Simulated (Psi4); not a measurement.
CH3AlF2, charge +2, singlet, geometry from GFN2-xTB of the parent state (such geometries of metal compounds can be far from the true shape) (a state made from the parent by changing its charge); TPSS/STO-3G (Psi4).

Here is a job for Psi4.
```
memory 2 GB

molecule {
2 1
  Al    0.05180306    0.04011766    0.00222470
  C    -1.50805595   -1.16573156   -0.06233932
  H    -1.30669362   -2.03874718   -0.68318980
  H    -2.37664668   -0.64890162   -0.46820696
  H    -1.76055472   -1.53755322    0.93063349
  F     0.01100760    1.60162551   -0.52911869
  F     1.52441362   -0.41295198    0.59199405
}

set basis sto-3g

energy('tpss')
print_variables()
```

### Question
Write the output that Psi4 gives for this input, abridged.

### Answer

```
   => Loading Basis Set <=

    Name: STO-3G
    Role: ORBITAL
    Keyword: BASIS

         ---------------------------------------------------------
                                   SCF
               by Justin Turney, Rob Parrish, Andy Simmonett
                          and Daniel G. A. Smith
                              RKS Reference
         ---------------------------------------------------------

  ==> Geometry <==

    Molecular point group: c1
    Full point group: C1

    Geometry (in Angstrom), charge = 2, multiplicity = 1:

       Center              X                  Y                   Z               Mass
    ------------   -----------------  -----------------  -----------------  -----------------
         AL          -0.035508860550    -0.027609449984    -0.001325152710    26.981538530000
         C           -1.595367870550    -1.233458669984    -0.065889172710    12.000000000000
         H           -1.394005540550    -2.106474289984    -0.686739652710     1.007825032230
         H           -2.463958600550    -0.716628729984    -0.471756812710     1.007825032230
         H           -1.847866640550    -1.605280329984     0.927083637290     1.007825032230
         F           -0.076304320550     1.533898400016    -0.532668542710    18.998403162730
         F            1.437101699450    -0.480679089984     0.588444197290    18.998403162730

  Running in c1 symmetry.

  Rotational constants: A =      0.22364  B =      0.17533  C =      0.10008 [cm^-1]
  Rotational constants: A =   6704.69811  B =   5256.20008  C =   3000.34244 [MHz]
  Nuclear repulsion =  154.893435082111239

  Charge       = 2
  Multiplicity = 1
  Electrons    = 38
  Nalpha       = 19
  Nbeta        = 19

  ==> Algorithm <==

  SCF Algorithm Type is DF.
  DIIS enabled.
  MOM disabled.
  Fractional occupation disabled.
  Guess Type is SAD.
  Energy threshold   = 1.00e-06
  Density threshold  = 1.00e-06
  Integral threshold = 1.00e-12

  ==> Primary Basis <==

  Basis Set: STO-3G
    Blend: STO-3G
    Number of shells: 17
    Number of basis functions: 27
    Number of Cartesian functions: 27
    Spherical Harmonics?: true
    Max angular momentum: 1

  ==> DFT Potential <==

   => LibXC <=

    Version 7.1.2
    S. Lehtola, C. Steigemann, M. J. T. Oliveira, and M. A. L. Marques,  SoftwareX 7, 1–5 (2018) (10.1016/j.softx.2017.11.002)

   => Composite Functional: TPSS <=

    TPSS Meta-GGA XC Functional

    J. Tao, et al., Phys. Rev. Lett., 91, 146401, 2003

[...]
   @DF-RKS iter  89:  -474.99094778909961    4.99485e-04   2.09829e-03 DIIS/ADIIS
   @DF-RKS iter  90:  -474.91431400431168    7.66338e-02   8.92310e-03 DIIS/ADIIS
   @DF-RKS iter  91:  -474.99176523755841   -7.74512e-02   1.02662e-03 DIIS/ADIIS
   @DF-RKS iter  92:  -474.99258254912149   -8.17312e-04   1.84558e-03 DIIS/ADIIS
   @DF-RKS iter  93:  -474.99254318267469    3.93664e-05   1.74088e-03 DIIS/ADIIS
   @DF-RKS iter  94:  -474.99267506899815   -1.31886e-04   1.37581e-03 DIIS/ADIIS
   @DF-RKS iter  95:  -474.99291483377493   -2.39765e-04   1.80908e-03 DIIS/ADIIS
   @DF-RKS iter  96:  -474.82022607472732    1.72689e-01   1.19540e-02 DIIS/ADIIS
   @DF-RKS iter  97:  -474.84450359675287   -2.42775e-02   1.13911e-02 DIIS/ADIIS
   @DF-RKS iter  98:  -474.84509411293016   -5.90516e-04   1.13695e-02 DIIS/ADIIS
   @DF-RKS iter  99:  -474.74126509771986    1.03829e-01   1.30854e-02 DIIS/ADIIS
   @DF-RKS iter 100:  -474.81168371169241   -7.04186e-02   1.23655e-02 DIIS/ADIIS

PsiException: Could not converge SCF iterations in 100 iterations.

  Failed to converge.

Traceback (most recent call last):
  File "psi4", line 375, in <module>
  File "<string>", line 27, in <module>
  File "site-packages/psi4/driver/driver.py", line 533, in energy
  File "site-packages/psi4/driver/procrouting/proc.py", line 2760, in run_scf
  File "site-packages/psi4/driver/procrouting/proc.py", line 2047, in scf_helper
  File "site-packages/psi4/driver/procrouting/scf_proc/scf_iterator.py", line 93, in scf_compute_energy
  File "site-packages/psi4/driver/procrouting/scf_proc/scf_iterator.py", line 86, in scf_compute_energy
  File "site-packages/psi4/driver/procrouting/scf_proc/scf_iterator.py", line 609, in scf_iterate

psi4.driver.p4util.exceptions.SCFConvergenceError: Could not converge SCF iterations in 100 iterations.

Printing out the relevant lines from the Psithon --> Python processed input file:
      F     0.01100760    1.60162551   -0.52911869
      F     1.52441362   -0.41295198    0.59199405
    """)
    core.IO.set_default_namespace("")
    core.set_global_option("BASIS", "sto-3g")
--> energy('tpss')
    print_variables()

!-------------------------------------------------------!
!                                                       !
!  Could not converge SCF iterations in 100 iterations. !
!                                                       !
!-------------------------------------------------------!
```

Convergence was not reached.
